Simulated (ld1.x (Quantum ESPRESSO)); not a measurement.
LDA (PZ) ultrasoft dataset for Pu, scalar-relativistic all-electron reference.

plutonium (Pu), ultrasoft, made with ld1.x (Quantum ESPRESSO) 7.5 (LDA (PZ), scalar-relativistic). Core [Xe] 4f14 5d10 6s2, reference 5f6 6p6 6d1 7s1 7p0. Waves: 7s (bound): rcut 3.30, rcutus 3.95 bohr; 7s channel at 2.2 Ry: rcut 3.30, rcutus 3.95 bohr; 6p (bound): rcut 0.75, rcutus 1.00 bohr; 7p (bound, empty): rcut 0.75, rcutus 1.00 bohr; 6d (bound): rcut 2.50, rcutus 3.40 bohr; 6d channel at 1 Ry: rcut 2.50, rcutus 3.40 bohr; 5f (bound): rcut 1.15, rcutus 1.45 bohr; 5f channel at 1.7 Ry: rcut 1.15, rcutus 1.45 bohr. Local part: all-electron potential smoothed inside 1.80 bohr (lloc = -2). Core correction: a·sin(br)/r model core inside 0.55 bohr. Augmentation charge: PSQ, radius 0.55 bohr.

All-electron outer shells of the reference configuration (LDA (PZ), scalar-relativistic, ld1.x):

```csv
shell,level (eV),outermost node (bohr),outermost maximum (bohr)
5d,-105.56,0.41,0.76
6s,-48.72,0.75,1.29
6p,-22.04,0.85,1.56
7s,-3.88,1.69,3.47
5f,-1.65,0.42,0.99
6d,-1.26,1.03,2.54
7p,-1.03,2.19,5.31
```

Question: Does the generator finish with these settings?

Answer: No. ld1.x (Quantum ESPRESSO) 7.5 stopped with "find_q: too many iterations": no Bessel wave vectors were found that match the logarithmic derivative at the chosen radius.

Cost: the calculation behind this lasted 0.32 s of wall time on one thread (processor not recorded).
